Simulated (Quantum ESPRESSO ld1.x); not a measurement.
Ce56+, 2 electrons, occupied as [He] (the NIST ground configuration). Calculated with ld1.x of Quantum ESPRESSO 7.5: Dirac Kohn-Sham, relativistic LDA (MacDonald-Vosko exchange, VWN5 correlation), spin-unpolarised, spherical densities, point nucleus.

Unscreened Slater integrals over Kohn-Sham orbitals (cm^-1). Large and small components are both included. Empty in this configuration: 2p1/2, 2p3/2, 2s1/2.

integral           value
F0(2p3/2,2p3/2)  2297600
F2(2p3/2,2p3/2)  1105300
F0(2p3/2,2p1/2)  2371200
G2(2p3/2,2p1/2)  1087300
F0(2p3/2,2s1/2)  2122900
G1(2p3/2,2s1/2)  1173700
F0(2p3/2,1s1/2)  3092300
G1(2p3/2,1s1/2)   597800
F0(2p1/2,2p1/2)  2455100
F0(2p1/2,2s1/2)  2179500
G1(2p1/2,2s1/2)  1145100
F0(2p1/2,1s1/2)  3341900
G1(2p1/2,1s1/2)   639220
F0(2s1/2,2s1/2)  2015000
F0(2s1/2,1s1/2)  2865500
G0(2s1/2,1s1/2)   327850
F0(1s1/2,1s1/2)  8457600

The run behind this needed 0.55 s of wall time on one thread (processor not recorded).
